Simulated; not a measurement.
All-electron atom: Tc3+ in [Kr] 4d4.

All-electron calculation, scalar-relativistic Kohn-Sham, SCAN, spin-unpolarised, spherical densities, finite nucleus; meta-GGA in the generalised Kohn-Sham scheme; Fermi nuclear charge, rms radius 4.4112 fm. Program: a radial shooting solver on a logarithmic mesh with Libxc functionals.

Energy parts (eV):
total: -116588.932
kinetic: 120391.651
electron-nucleus: -279740.432
Hartree: 46247.372
exchange-correlation: -3487.523

Orbitals (lengths in bohr, moments of r in powers of bohr):
[
 {"orbital": "1s", "occ.": "2", "eigenvalue (eV)": "-20944.15", "<r>": "0.03429"},
 {"orbital": "2s", "occ.": "2", "eigenvalue (eV)": "-3028.552", "<r>": "0.1495"},
 {"orbital": "2p", "occ.": "6", "eigenvalue (eV)": "-2710.559", "<r>": "0.1304"},
 {"orbital": "3s", "occ.": "2", "eigenvalue (eV)": "-558.7853", "<r>": "0.4143"},
 {"orbital": "3p", "occ.": "6", "eigenvalue (eV)": "-453.3369", "<r>": "0.4156"},
 {"orbital": "3d", "occ.": "10", "eigenvalue (eV)": "-283.6070", "<r>": "0.3989"},
 {"orbital": "4s", "occ.": "2", "eigenvalue (eV)": "-105.8498", "<r>": "1.055"},
 {"orbital": "4p", "occ.": "6", "eigenvalue (eV)": "-76.7010", "<r>": "1.159"},
 {"orbital": "4d", "occ.": "4", "eigenvalue (eV)": "-34.9916", "<r>": "1.512"}
]

The highest occupied level is 4d at -34.992 eV. For comparison, the ionisation energy in NIST's Atomic Spectra Database is 41 eV (theoretical). In exact Kohn-Sham theory the highest level is minus the ionisation energy, but local and semilocal functionals leave it too shallow, through self-interaction and a potential that decays too fast; potentials with the right tail come closer. Summed over all electrons, <r^2> = 26.13 bohr^2, which gives a Langevin (diamagnetic) susceptibility term of -20.7 x 10^-6 cm^3/mol. The electron density at the nucleus is 1.022e+05 e/bohr^3 (large components only). The density falls to 0.001 e/bohr^3 at r = 3.25 bohr.

Beside tabulated values, note that spin-unpolarised runs miss the spin-polarisation part of the exchange energy of open shells.

Empty levels of this run are not shown, since the potential may be unsettled where no density lies.

The run behind this took 0.11 s (wall time) on one thread (processor not recorded).
